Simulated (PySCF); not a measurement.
PySCF input for C4H7FSi, SMILES C#CC[Si@@H](C)F, PBE/def2-TZVP. Geometry optimised at PBE0-D3(BJ)/def2-SVP. The structure was generated by enumeration; whether it is a known compound was not checked. One conformer was computed; it need not be the lowest.

```python
import numpy as np
from pyscf import gto, scf, dft, lo
from pyscf.data import radii
from pyscf.prop.polarizability import rks as pol

mol = gto.M(
    atom='''
    C     2.39390487    0.53444231    1.24549802
    C     1.74048087   -0.16429337    0.50128493
    C     0.90336817   -0.96428950   -0.37102956
    Si   -0.85644562   -0.28980455   -0.49059238
    C    -1.56308519    0.08741025    1.18307814
    F    -0.80178649    1.08219057   -1.36994543
    H     2.98944881    1.14655053    1.89665207
    H     1.32684404   -1.01183889   -1.38930328
    H     0.84439903   -2.00567579   -0.00632015
    H    -1.68623118   -1.26193643   -1.26006907
    H    -1.66146888   -0.83499823    1.77714723
    H    -0.89705822    0.77497293    1.72654431
    H    -2.55762895    0.55085629    1.10016212
    ''',
    basis='def2-TZVP',
    charge=0,
    spin=0,
    max_memory=1600,
    verbose=4,
)
mf = dft.RKS(mol, xc='pbe').density_fit(auxbasis='def2-universal-jkfit')
mf.grids.level = 3
mf.conv_tol = 1e-10
mf.max_cycle = 100
mf.kernel()
mf.analyze()

# [left out here: the lines that compute and print the populations, bond orders, multipoles and polarizability]
```

Output:

```
[...]
MO #200 energy= 3.93385736750159   occ= 0
MO #201 energy= 3.98291316410764   occ= 0
MO #202 energy= 4.04007172440271   occ= 0
MO #203 energy= 4.13215750379311   occ= 0
MO #204 energy= 4.13616819207495   occ= 0
MO #205 energy= 4.1460301634718    occ= 0
MO #206 energy= 4.2812138497342    occ= 0
MO #207 energy= 4.32200263053163   occ= 0
MO #208 energy= 4.36497997808489   occ= 0
MO #209 energy= 4.73680348446295   occ= 0
MO #210 energy= 4.85832298000467   occ= 0
MO #211 energy= 4.85899083933432   occ= 0
MO #212 energy= 4.94179679236493   occ= 0
MO #213 energy= 5.36935742190366   occ= 0
MO #214 energy= 6.10526868709015   occ= 0
MO #215 energy= 6.21806854089493   occ= 0
MO #216 energy= 6.3745338759971    occ= 0
MO #217 energy= 6.74381197112518   occ= 0
MO #218 energy= 6.7442582195051    occ= 0
MO #219 energy= 6.76660261353453   occ= 0
MO #220 energy= 6.76920388396813   occ= 0
MO #221 energy= 6.80568004474694   occ= 0
MO #222 energy= 6.83223315263165   occ= 0
MO #223 energy= 7.07101476267335   occ= 0
MO #224 energy= 8.18490407063873   occ= 0
MO #225 energy= 8.19331463339801   occ= 0
MO #226 energy= 8.42374691194495   occ= 0
MO #227 energy= 8.44805193983661   occ= 0
MO #228 energy= 8.59777596985897   occ= 0
MO #229 energy= 11.5743109968668   occ= 0
MO #230 energy= 21.9098951721168   occ= 0
MO #231 energy= 22.133392732675    occ= 0
MO #232 energy= 22.2295591262641   occ= 0
MO #233 energy= 23.139734054296    occ= 0
MO #234 energy= 56.4967414636489   occ= 0
 ** Mulliken pop on meta-lowdin orthogonal AOs  **
 ** Mulliken pop  **
pop of  0 C 1s            1.99985
pop of  0 C 2s            1.00793
pop of  0 C 3s            0.00573
pop of  0 C 4s            0.00060
pop of  0 C 5s            0.00015
pop of  0 C 2px           1.07503
pop of  0 C 2py           1.06864
pop of  0 C 2pz           1.06508
pop of  0 C 3px           0.00294
pop of  0 C 3py           0.00263
pop of  0 C 3pz           0.00255
pop of  0 C 4px           0.00123
pop of  0 C 4py           0.00107
pop of  0 C 4pz           0.00109
pop of  0 C 3dxy          0.00093
pop of  0 C 3dyz          0.00119
pop of  0 C 3dz^2         0.00014
pop of  0 C 3dxz          0.00104
pop of  0 C 3dx2-y2       0.00013
pop of  0 C 4dxy          0.00010
pop of  0 C 4dyz          0.00010
pop of  0 C 4dz^2         0.00022
pop of  0 C 4dxz          0.00010
pop of  0 C 4dx2-y2       0.00018
pop of  0 C 4f-3          0.00030
pop of  0 C 4f-2          0.00175
pop of  0 C 4f-1          0.00041
pop of  0 C 4f+0          0.00044
pop of  0 C 4f+1          0.00038
pop of  0 C 4f+2          0.00020
pop of  0 C 4f+3          0.00036
pop of  1 C 1s            1.99985
pop of  1 C 2s            0.95541
pop of  1 C 3s            0.00545
pop of  1 C 4s            0.00063
pop of  1 C 5s            0.00018
pop of  1 C 2px           1.00915
pop of  1 C 2py           1.01828
pop of  1 C 2pz           1.02172
pop of  1 C 3px           0.00246
pop of  1 C 3py           0.00297
pop of  1 C 3pz           0.00285
pop of  1 C 4px           0.00063
pop of  1 C 4py           0.00081
pop of  1 C 4pz           0.00076
pop of  1 C 3dxy          0.00081
pop of  1 C 3dyz          0.00109
pop of  1 C 3dz^2         0.00031
pop of  1 C 3dxz          0.00102
pop of  1 C 3dx2-y2       0.00038
pop of  1 C 4dxy          0.00017
pop of  1 C 4dyz          0.00012
pop of  1 C 4dz^2         0.00030
pop of  1 C 4dxz          0.00013
pop of  1 C 4dx2-y2       0.00026
pop of  1 C 4f-3          0.00028
pop of  1 C 4f-2          0.00145
pop of  1 C 4f-1          0.00039
pop of  1 C 4f+0          0.00040
pop of  1 C 4f+1          0.00036
pop of  1 C 4f+2          0.00025
pop of  1 C 4f+3          0.00033
pop of  2 C 1s            1.99985
pop of  2 C 2s            1.04003
pop of  2 C 3s            0.00195
pop of  2 C 4s            0.00309
pop of  2 C 5s            0.00028
pop of  2 C 2px           1.19071
pop of  2 C 2py           1.11409
pop of  2 C 2pz           1.10134
pop of  2 C 3px           0.00214
pop of  2 C 3py           0.00222
pop of  2 C 3pz           0.00209
pop of  2 C 4px           0.00126
pop of  2 C 4py           0.00086
pop of  2 C 4pz           0.00092
pop of  2 C 3dxy          0.00100
pop of  2 C 3dyz          0.00122
pop of  2 C 3dz^2         0.00108
pop of  2 C 3dxz          0.00071
pop of  2 C 3dx2-y2       0.00110
pop of  2 C 4dxy          0.00021
pop of  2 C 4dyz          0.00009
pop of  2 C 4dz^2         0.00014
pop of  2 C 4dxz          0.00041
pop of  2 C 4dx2-y2       0.00039
pop of  2 C 4f-3          0.00057
pop of  2 C 4f-2          0.00021
pop of  2 C 4f-1          0.00006
pop of  2 C 4f+0          0.00041
pop of  2 C 4f+1          0.00064
pop of  2 C 4f+2          0.00029
pop of  2 C 4f+3          0.00011
pop of  3 Si 1s           1.99998
pop of  3 Si 2s           1.99957
pop of  3 Si 3s           0.97838
pop of  3 Si 4s           0.00514
pop of  3 Si 5s           0.00043
pop of  3 Si 2px          1.99980
pop of  3 Si 2py          1.99978
pop of  3 Si 2pz          1.99979
pop of  3 Si 3px          0.69538
pop of  3 Si 3py          0.52431
pop of  3 Si 3pz          0.64519
pop of  3 Si 4px          0.00856
pop of  3 Si 4py          0.01101
pop of  3 Si 4pz          0.00975
pop of  3 Si 5px          0.00099
pop of  3 Si 5py          0.00151
pop of  3 Si 5pz          0.00141
pop of  3 Si 6px          0.00014
pop of  3 Si 6py          0.00015
pop of  3 Si 6pz          0.00017
pop of  3 Si 3dxy         0.01146
pop of  3 Si 3dyz         0.00722
pop of  3 Si 3dz^2        0.01016
pop of  3 Si 3dxz         0.00605
pop of  3 Si 3dx2-y2      0.00630
pop of  3 Si 4dxy         0.00251
pop of  3 Si 4dyz         0.00395
pop of  3 Si 4dz^2        0.00190
pop of  3 Si 4dxz         0.00248
pop of  3 Si 4dx2-y2      0.00230
pop of  3 Si 4f-3         0.00043
pop of  3 Si 4f-2         0.00063
pop of  3 Si 4f-1         0.00058
pop of  3 Si 4f+0         0.00045
pop of  3 Si 4f+1         0.00051
pop of  3 Si 4f+2         0.00032
pop of  3 Si 4f+3         0.00056
pop of  4 C 1s            1.99985
pop of  4 C 2s            1.08498
pop of  4 C 3s            0.00176
pop of  4 C 4s            0.00273
pop of  4 C 5s            0.00021
pop of  4 C 2px           1.15837
pop of  4 C 2py           1.14506
pop of  4 C 2pz           1.21656
pop of  4 C 3px           0.00158
pop of  4 C 3py           0.00206
pop of  4 C 3pz           0.00151
pop of  4 C 4px           0.00040
pop of  4 C 4py           0.00026
pop of  4 C 4pz           0.00050
pop of  4 C 3dxy          0.00092
pop of  4 C 3dyz          0.00077
pop of  4 C 3dz^2         0.00087
pop of  4 C 3dxz          0.00064
pop of  4 C 3dx2-y2       0.00093
pop of  4 C 4dxy          0.00024
pop of  4 C 4dyz          0.00050
pop of  4 C 4dz^2         0.00026
pop of  4 C 4dxz          0.00025
pop of  4 C 4dx2-y2       0.00013
pop of  4 C 4f-3          0.00060
pop of  4 C 4f-2          0.00045
pop of  4 C 4f-1          0.00020
pop of  4 C 4f+0          0.00037
pop of  4 C 4f+1          0.00041
pop of  4 C 4f+2          0.00027
pop of  4 C 4f+3          0.00006
pop of  5 F 1s            1.99995
pop of  5 F 2s            1.84821
pop of  5 F 3s            0.00161
pop of  5 F 4s            0.00050
pop of  5 F 5s            0.00004
pop of  5 F 2px           1.92234
pop of  5 F 2py           1.81654
pop of  5 F 2pz           1.88203
pop of  5 F 3px           0.00247
pop of  5 F 3py           0.00119
pop of  5 F 3pz           0.00215
pop of  5 F 4px           0.00012
pop of  5 F 4py           0.00061
pop of  5 F 4pz           0.00030
pop of  5 F 3dxy          0.00120
pop of  5 F 3dyz          0.00287
pop of  5 F 3dz^2         0.00105
pop of  5 F 3dxz          0.00052
pop of  5 F 3dx2-y2       0.00191
pop of  5 F 4dxy          0.00018
pop of  5 F 4dyz          0.00052
pop of  5 F 4dz^2         0.00017
pop of  5 F 4dxz          0.00009
pop of  5 F 4dx2-y2       0.00035
pop of  5 F 4f-3          0.00004
pop of  5 F 4f-2          0.00003
pop of  5 F 4f-1          0.00006
pop of  5 F 4f+0          0.00003
pop of  5 F 4f+1          0.00000
pop of  5 F 4f+2          0.00008
pop of  5 F 4f+3          0.00003
pop of  6 H 1s            0.81714
pop of  6 H 2s            0.00636
pop of  6 H 3s            0.00392
pop of  6 H 2px           0.00046
pop of  6 H 2py           0.00046
pop of  6 H 2pz           0.00049
pop of  7 H 1s            0.83522
pop of  7 H 2s            0.00452
pop of  7 H 3s            0.00275
pop of  7 H 2px           0.00024
pop of  7 H 2py           0.00008
pop of  7 H 2pz           0.00046
pop of  8 H 1s            0.83919
pop of  8 H 2s            0.00400
pop of  8 H 3s            0.00265
pop of  8 H 2px           0.00016
pop of  8 H 2py           0.00053
pop of  8 H 2pz           0.00014
pop of  9 H 1s            1.11041
pop of  9 H 2s            0.00349
pop of  9 H 3s            0.00102
pop of  9 H 2px           0.00127
pop of  9 H 2py           0.00149
pop of  9 H 2pz           0.00133
pop of  10 H 1s           0.85323
pop of  10 H 2s           0.00338
pop of  10 H 3s           0.00233
pop of  10 H 2px          0.00005
pop of  10 H 2py          0.00037
pop of  10 H 2pz          0.00029
pop of  11 H 1s           0.84581
pop of  11 H 2s           0.00398
pop of  11 H 3s           0.00260
pop of  11 H 2px          0.00024
pop of  11 H 2py          0.00022
pop of  11 H 2pz          0.00023
pop of  12 H 1s           0.85129
pop of  12 H 2s           0.00390
pop of  12 H 3s           0.00241
pop of  12 H 2px          0.00042
pop of  12 H 2py          0.00013
pop of  12 H 2pz          0.00011
 [note: PySCF takes these on meta-Lowdin orbitals]
 ** Mulliken atomic charges  **
charge of    0C =     -0.24246
charge of    1C =     -0.02919
charge of    2C =     -0.46946
charge of    3Si =      1.06077
charge of    4C =     -0.62369
charge of    5F =     -0.48719
charge of    6H =      0.17116
charge of    7H =      0.15674
charge of    8H =      0.15333
charge of    9H =     -0.11901
charge of   10H =      0.14034
charge of   11H =      0.14692
charge of   12H =      0.14174
Dipole moment(X, Y, Z, Debye): -0.44498, -1.38036,  1.00250
Mulliken charges [-0.2005  0.0012 -0.3519  0.5157 -0.4756 -0.298   0.1542  0.1461  0.1395
 -0.0607  0.1322  0.1556  0.1424] spin [0. 0. 0. 0. 0. 0. 0. 0. 0. 0. 0. 0. 0.]
lowdin charges [-0.1194 -0.1438 -0.3464  0.188  -0.4422  0.0094  0.1274  0.17    0.169
 -0.031   0.139   0.1428  0.1373] spin [0. 0. 0. 0. 0. 0. 0. 0. 0. 0. 0. 0. 0.]
meta_lowdin charges [-0.2425 -0.0292 -0.4695  1.0608 -0.6237 -0.4872  0.1712  0.1567  0.1533
 -0.119   0.1403  0.1469  0.1417] spin [0. 0. 0. 0. 0. 0. 0. 0. 0. 0. 0. 0. 0.]
IAO charges [-0.2692 -0.0238 -0.5861  1.2313 -0.7623 -0.5215  0.1994  0.1866  0.1824
 -0.1511  0.1683  0.1755  0.1706] spin [0. 0. 0. 0. 0. 0. 0. 0. 0. 0. 0. 0. 0.]
bond order C1-C2: Mayer 2.730, Wiberg (Lowdin) 2.934
bond order C1-C3: Mayer 0.016, Wiberg (Lowdin) 0.284
bond order C2-C3: Mayer 1.130, Wiberg (Lowdin) 1.372
bond order C2-Si4: Mayer 0.036, Wiberg (Lowdin) 0.188
bond order C3-Si4: Mayer 0.948, Wiberg (Lowdin) 1.051
bond order Si4-C5: Mayer 1.018, Wiberg (Lowdin) 1.234
bond order Si4-F6: Mayer 1.122, Wiberg (Lowdin) 1.689
bond order C1-H7: Mayer 1.015, Wiberg (Lowdin) 0.917
bond order C2-H7: Mayer -0.037, Wiberg (Lowdin) 0.126
bond order C3-H8: Mayer 0.924, Wiberg (Lowdin) 0.808
bond order C3-H9: Mayer 0.922, Wiberg (Lowdin) 0.807
bond order Si4-H10: Mayer 0.917, Wiberg (Lowdin) 0.889
bond order Si4-H11: Mayer 0.031, Wiberg (Lowdin) 0.102
bond order C5-H11: Mayer 0.934, Wiberg (Lowdin) 0.890
bond order Si4-H12: Mayer 0.024, Wiberg (Lowdin) 0.100
bond order C5-H12: Mayer 0.938, Wiberg (Lowdin) 0.887
bond order C5-H13: Mayer 0.943, Wiberg (Lowdin) 0.894
dipole / D [-0.445  -1.3804  1.0025] traceless quadrupole (Buckingham) / D A [[ 0.0534  2.377  -1.4214]
 [ 2.377   0.4274  5.0089]
 [-1.4214  5.0089 -0.4808]]
ESP charges [-0.6482  0.3551 -0.7268  0.9144 -0.7734 -0.3224  0.3451  0.2242  0.2126
 -0.1802  0.1898  0.216   0.1939]
Isotropic polarizability 71.0874454211
Polarizability anisotropy 13.7648901412
 [note: both in bohr^3. PySCF forms this anisotropy from the diagonal elements only, so it depends on the orientation; the off-diagonal elements here (xy 7.38, xz 9.41, yz 10.74) make the true, rotation-invariant anisotropy much larger]
```

The run converged.

Cost: around 90 core-seconds (rough).
